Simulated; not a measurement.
Input (PBE-QIDH/def2-TZVPD):

Input:
```yaml
crystal:
  periodic: [false, false, false]
  atoms:
    - {symbol: B, position_ang: [-0.00000000, -0.00000000, -0.19866434]}
    - {symbol: H, position_ang: [0.00000000, 0.00000000, 0.99332168]}
basis:
  gaussian:
    orbitals: def2-TZVPD
hamiltonian:
  xc: {name: PBE-QIDH}
magnetization: {spin_polarized: true, initial_magnetization: 2}
correlation: {electrons: outside_noble_gas}
```

Output:

```
WARN dft: RAYON_NUM_THREADS=1 ignored (pool sized by the plan → 1); use --threads N
Functional definition: PBE-QIDH
integrals: 0.01 GiB planned
303 factors; integrals over basis functions are off by at most 8.0e-4 eV
mean field: 0.08 GiB planned
mean field evaluation 1: about -684.9086 eV, gradient 5.7e0 eV
mean field evaluation 2: about -684.9086 eV, gradient 5.7e0 eV
mean field evaluation 4: about -685.4454 eV, gradient 7.2e-1 eV
mean field evaluation 8: about -685.4609 eV, gradient 1.8e-2 eV
mean field evaluation 16: about -685.4609 eV, gradient 3.2e-6 eV
mean field -685.46087205 eV, -25.1902224256 hartree, gradient 3.2e-6 eV, S^2 2.001950; 0 other end points of the search recorded, 0 dependent functions left out
1 core orbitals not correlated
reference -685.46088301 eV, -25.1902228286 hartree; 3, 1 occupied and 42, 44 virtual orbitals, 303 factors
second order -1.51295263 eV of doubles, -0.00000000 eV of singles
Total energy: -685.96520055 eV, -25.2087561565 hartree
```
